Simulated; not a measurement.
Reactions of C₂H₅N, SMILES `CC=N`.

Calculated with an electronic-structure code (gas phase, PBE0-D4/def2-TZVP geometries, no zero-point term in ΔE). CCSD(T)/CBS is the MP2 limit (def2-TZVPP, def2-QZVPP) plus CCSD(T) − MP2 in def2-TZVPP, frozen cores. This one scheme is used for every species. For Ge, Se outer-core shells are correlated without core-valence functions, which leaves a few kJ/mol of doubt a bond. Scalar relativity is left out up to krypton. Each species was taken in one conformer, which may not be the lowest.

(1) Order these by ΔE at CCSD(T)/CBS, lowest first. (An estimate is asked.)
A. `CC=N` + `OCF` → `N=COCF` + CH₄
B. `CC=N` + `ClB(Cl)[SeH]` → `C[Se]B(Cl)Cl` + `C=N`
C. `CC=N` + `Cl[CH2][GeH3]` → `[CH3][GeH2][CH2]Cl` + `C=N`
D. `CC=N` + `O[SiH](F)[SiH3]` → `N=C[Si](O)(F)[SiH3]` + CH₄

Largest T1 diagnostic: 0.013, for `N=COCF`.

Results:

(1) D (-30.1 kJ/mol), C (-12.6 kJ/mol), A (+8.0 kJ/mol), B (+17.9 kJ/mol).

Wall times of runs on species here: PBE0-D4/def2-TZVP vibrational analysis (9 runs), 1.7 s to 5 min each. They ran on 2 to 4 threads of Arm Neoverse V1 or Arm Neoverse V2 (where recorded). Some shared hosts; development build.
